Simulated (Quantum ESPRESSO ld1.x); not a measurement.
Input file for ld1.x (Quantum ESPRESSO 7.5):

```
 &input
    atom='Pa',
    iswitch=1,
    rel=1,
    lsd=1,
    dft='SLA-VWN',
    config='[Rn] 5f2 6d1 7s2',
    verbosity='high',
    prefix='ld1',
    max_out_wfc=37,
    file_charge='ld1.rho',
 /
```

Standard output:

```
     Program LD1 v.7.5 starts

     --------------------------- All-electron run ----------------------------

     scalar relativistic calculation

     atomic number is 91.00
     dft =SLA-VWN   lsd =1 sic =0 latt =0  beta=0.20 tr2=1.0E-14
     Exchange-correlation= SLA-VWN
                           (   1   2   0   0   0   0   0)
     mesh =2141 r(mesh) = 100.39782 a.u. xmin = -8.00 dx = 0.00800
     1 Ry =  13.60569312 eV, c = 137.03599908

     n l     nl                  e(Ry)          e(Ha)          e(eV)
     1 0     1S 1( 1.00)   -8303.160837807   -4151.580418903-112970.2583101
     2 0     2S 1( 1.00)   -1546.049880801    -773.024940401 -21035.0802310
     2 1     2P 1( 3.00)   -1288.910563551    -644.455281775 -17536.5215907
     3 0     3S 1( 1.00)    -388.798563127    -194.399281563  -5289.8739366
     3 1     3P 1( 3.00)    -317.262329292    -158.631164646  -4316.5738918
     4 0     4S 1( 1.00)     -98.250962823     -49.125481412  -1336.7724492
     4 1     4P 1( 3.00)     -74.880688854     -37.440344427  -1018.8036734
     3 2     3D 1( 5.00)    -254.257440522    -127.128720261  -3459.3487100
     5 0     5S 1( 1.00)     -21.672932228     -10.836466114   -294.8752650
     5 1     5P 1( 3.00)     -14.485981162      -7.242990581   -197.0918143
     4 2     4D 1( 5.00)     -51.058232083     -25.529116042   -694.6826371
     6 0     6S 1( 1.00)      -3.406933720      -1.703466860    -46.3536947
     5 2     5D 1( 5.00)      -6.868739863      -3.434369931    -93.4539667
     4 3     4F 1( 7.00)     -25.659292306     -12.829646153   -349.1124569
     6 1     6P 1( 3.00)      -1.686781486      -0.843390743    -22.9498313
     5 3     5F 1( 2.00)      -0.213998571      -0.106999286     -2.9115989
     6 2     6D 1( 1.00)      -0.204886805      -0.102443403     -2.7876270
     7 0     7S 1( 1.00)      -0.332392598      -0.166196299     -4.5224317
     1 0     1S 2( 1.00)   -8303.160931894   -4151.580465947-112970.2595902
     2 0     2S 2( 1.00)   -1546.048620646    -773.024310323 -21035.0630857
     2 1     2P 2( 3.00)   -1288.909485725    -644.454742862 -17536.5069261
     3 0     3S 2( 1.00)    -388.787571821    -194.393785910  -5289.7243922
     3 1     3P 2( 3.00)    -317.251027861    -158.625513930  -4316.4201280
     4 0     4S 2( 1.00)     -98.242110527     -49.121055263  -1336.6520076
     4 1     4P 2( 3.00)     -74.872508258     -37.436254129  -1018.6923707
     3 2     3D 2( 5.00)    -254.248145340    -127.124072670  -3459.2222426
     5 0     5S 2( 1.00)     -21.632129893     -10.816064946   -294.3201209
     5 1     5P 2( 3.00)     -14.433203204      -7.216601602   -196.3737336
     4 2     4D 2( 5.00)     -51.049303082     -25.524651541   -694.5611519
     6 0     6S 2( 1.00)      -3.321442693      -1.660721347    -45.1905300
     5 2     5D 2( 5.00)      -6.801814759      -3.400907380    -92.5434043
     4 3     4F 2( 7.00)     -25.646953868     -12.823476934   -348.9445839
     6 1     6P 2( 3.00)      -1.606396508      -0.803198254    -21.8561379
     5 3     5F 2( 0.00)      -0.134302878      -0.067151439     -1.8272837
     6 2     6D 2( 0.00)      -0.151936386      -0.075968193     -2.0671998
     7 0     7S 2( 1.00)      -0.294651205      -0.147325603     -4.0089339

     final scf error:  6.2E-15 reached in  39 iterations

     Etot =  -54384.646229 Ry,  -27192.323115 Ha, -739940.807195 eV
     Total magnetization:    3.00 Bohr mag.

     Ekin =   63734.449614 Ry,   31867.224807 Ha,  867151.362809 eV
     Encl = -137512.764981 Ry,  -68756.382491 Ha,-1870956.480828 eV
     Eh   =   20292.088696 Ry,   10146.044348 Ha,  276087.931616 eV
     Exc  =    -898.419557 Ry,    -449.209779 Ha,  -12223.620792 eV

     normalization and overlap integrals

     s(1S/1S) =  1.000000  <r> =   0.0139  <r2> =    0.0003  r(max) =   0.0083
     s(1S/2S) = -0.052713
     s(1S/3S) = -0.023052
     s(1S/4S) = -0.011694
     s(1S/5S) = -0.005840
     s(1S/6S) = -0.002611
     s(1S/7S) = -0.000878
     s(2S/2S) =  1.000000  <r> =   0.0582  <r2> =    0.0040  r(max) =   0.0491
     s(2S/3S) = -0.015157
     s(2S/4S) = -0.007310
     s(2S/5S) = -0.003608
     s(2S/6S) = -0.001608
     s(2S/7S) = -0.000541
     s(2P/2P) =  1.000000  <r> =   0.0541  <r2> =    0.0036  r(max) =   0.0418
     s(2P/3P) = -0.011453
     s(2P/4P) = -0.005263
     s(2P/5P) = -0.002481
     s(2P/6P) = -0.000989
     s(3S/3S) =  1.000000  <r> =   0.1503  <r2> =    0.0259  r(max) =   0.1388
     s(3S/4S) = -0.005424
     s(3S/5S) = -0.002572
     s(3S/6S) = -0.001137
     s(3S/7S) = -0.000382
     s(3P/3P) =  1.000000  <r> =   0.1543  <r2> =    0.0276  r(max) =   0.1410
     s(3P/4P) = -0.004459
     s(3P/5P) = -0.002020
     s(3P/6P) = -0.000800
     s(4S/4S) =  1.000000  <r> =   0.3260  <r2> =    0.1199  r(max) =   0.3089
     s(4S/5S) = -0.001877
     s(4S/6S) = -0.000808
     s(4S/7S) = -0.000270
     s(4P/4P) =  1.000000  <r> =   0.3509  <r2> =    0.1398  r(max) =   0.3293
     s(4P/5P) = -0.001506
     s(4P/6P) = -0.000582
     s(3D/3D) =  1.000000  <r> =   0.1403  <r2> =    0.0230  r(max) =   0.1155
     s(3D/4D) = -0.003279
     s(3D/5D) = -0.001306
     s(3D/6D) = -0.000330
     s(5S/5S) =  1.000000  <r> =   0.6817  <r2> =    0.5193  r(max) =   0.6448
     s(5S/6S) = -0.000531
     s(5S/7S) = -0.000175
     s(5P/5P) =  1.000000  <r> =   0.7683  <r2> =    0.6625  r(max) =   0.7154
     s(5P/6P) = -0.000374
     s(4D/4D) =  1.000000  <r> =   0.3645  <r2> =    0.1528  r(max) =   0.3346
     s(4D/5D) = -0.001086
     s(4D/6D) = -0.000269
     s(6S/6S) =  1.000000  <r> =   1.5064  <r2> =    2.5350  r(max) =   1.3787
     s(6S/7S) = -0.000097
     s(5D/5D) =  1.000000  <r> =   0.9077  <r2> =    0.9360  r(max) =   0.8131
     s(5D/6D) = -0.000165
     s(4F/4F) =  1.000000  <r> =   0.3623  <r2> =    0.1540  r(max) =   0.2897
     s(4F/5F) = -0.000488
     s(6P/6P) =  1.000000  <r> =   1.8620  <r2> =    3.9051  r(max) =   1.6572
     s(5F/5F) =  1.000000  <r> =   1.6039  <r2> =    3.3024  r(max) =   1.1109
     s(6D/6D) =  1.000000  <r> =   3.2528  <r2> =   12.5866  r(max) =   2.4723
     s(7S/7S) =  1.000000  <r> =   4.0507  <r2> =   18.5124  r(max) =   3.4873
     s(1S/1S) =  1.000000  <r> =   0.0139  <r2> =    0.0003  r(max) =   0.0083
     s(1S/2S) = -0.052713
     s(1S/3S) = -0.023052
     s(1S/4S) = -0.011693
     s(1S/5S) = -0.005847
     s(1S/6S) = -0.002608
     s(1S/7S) = -0.000837
     s(2S/2S) =  1.000000  <r> =   0.0582  <r2> =    0.0040  r(max) =   0.0491
     s(2S/3S) = -0.015157
     s(2S/4S) = -0.007309
     s(2S/5S) = -0.003611
     s(2S/6S) = -0.001607
     s(2S/7S) = -0.000515
     s(2P/2P) =  1.000000  <r> =   0.0541  <r2> =    0.0036  r(max) =   0.0418
     s(2P/3P) = -0.011454
     s(2P/4P) = -0.005263
     s(2P/5P) = -0.002485
     s(2P/6P) = -0.000986
     s(3S/3S) =  1.000000  <r> =   0.1503  <r2> =    0.0259  r(max) =   0.1388
     s(3S/4S) = -0.005424
     s(3S/5S) = -0.002575
     s(3S/6S) = -0.001136
     s(3S/7S) = -0.000364
     s(3P/3P) =  1.000000  <r> =   0.1543  <r2> =    0.0276  r(max) =   0.1410
     s(3P/4P) = -0.004459
     s(3P/5P) = -0.002023
     s(3P/6P) = -0.000796
     s(4S/4S) =  1.000000  <r> =   0.3260  <r2> =    0.1199  r(max) =   0.3089
     s(4S/5S) = -0.001878
     s(4S/6S) = -0.000807
     s(4S/7S) = -0.000258
     s(4P/4P) =  1.000000  <r> =   0.3509  <r2> =    0.1398  r(max) =   0.3293
     s(4P/5P) = -0.001508
     s(4P/6P) = -0.000580
     s(3D/3D) =  1.000000  <r> =   0.1403  <r2> =    0.0230  r(max) =   0.1155
     s(3D/4D) = -0.003279
     s(3D/5D) = -0.001309
     s(3D/6D) = -0.000311
     s(5S/5S) =  1.000000  <r> =   0.6812  <r2> =    0.5186  r(max) =   0.6448
     s(5S/6S) = -0.000531
     s(5S/7S) = -0.000167
     s(5P/5P) =  1.000000  <r> =   0.7675  <r2> =    0.6611  r(max) =   0.7154
     s(5P/6P) = -0.000373
     s(4D/4D) =  1.000000  <r> =   0.3644  <r2> =    0.1528  r(max) =   0.3346
     s(4D/5D) = -0.001088
     s(4D/6D) = -0.000254
     s(6S/6S) =  1.000000  <r> =   1.5073  <r2> =    2.5386  r(max) =   1.3787
     s(6S/7S) = -0.000092
     s(5D/5D) =  1.000000  <r> =   0.9063  <r2> =    0.9332  r(max) =   0.8131
     s(5D/6D) = -0.000157
     s(4F/4F) =  1.000000  <r> =   0.3623  <r2> =    0.1539  r(max) =   0.2897
     s(4F/5F) = -0.000486
     s(6P/6P) =  1.000000  <r> =   1.8676  <r2> =    3.9315  r(max) =   1.6572
     s(5F/5F) =  1.000000  <r> =   1.6359  <r2> =    3.5112  r(max) =   1.1109
     s(6D/6D) =  1.000000  <r> =   3.4500  <r2> =   14.3788  r(max) =   2.5122
     s(7S/7S) =  1.000000  <r> =   4.1870  <r2> =   19.8366  r(max) =   3.5721

     ------------------------ End of All-electron run ------------------------
```

Run on one thread of a shared host, so times are rough (Intel(R) Xeon(R) Processor @ 2.60GHz): 1.1 s of CPU time, 1.1 s wall, 39 iterations on 2141 mesh points.
